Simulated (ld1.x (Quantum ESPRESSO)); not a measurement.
# vanadium (V): excitation energies, all-electron against TM

ld1.x (Quantum ESPRESSO) 7.5 input, shortened:

```
&input
   title='V', zed=23., rel=1, dft='PBESOL', iswitch=3,
   config='[Ar] 3d3 4s2 4p0'
 /
 &inputp
   pseudotype=2, tm=.true., lloc=-2, rcloc=3.00,
   nlcc=.true., new_core_ps=.true., rcore=2.10
 /
3
4S  1  0   2.00   0.00  2.90  2.90  0.0
4P  2  1   0.00   0.00  3.25  3.25  0.0
3D  3  2   3.00   0.00  2.30  2.30  0.0
 &test
   configts(1)='3d3 4s2 4p0'
 /
```

Energies are relative to the spin-unpolarised reference configuration 3d3 4s2 4p0; without spin polarisation the order of configurations can differ from experiment.

```tsv
valence configuration	charge	ΔE all-electron (eV)	error AE − PS (meV)
3d3 4s1 4p0	+1	7.750	-3.4
3d3 4s0 4p0	+2	21.953	-36
3d2 4s0 4p0	+3	50.802	-328
3d3 4s0 4p2	0	6.878	-10
3d2 4s2 4p1	0	5.803	-123
3d2 4s2 4p0	+1	10.996	-67
3d3 4s1 4p1	0	3.368	-2.3
```

Levels in the configuration 3d2 4s0 4p0:

```json
{"level": "3d", "all-electron (eV)": "-36.910", "pseudo (eV)": "-37.326"}
```

Run time: the run behind this took 0.98 s (wall time) on one thread (processor not recorded).
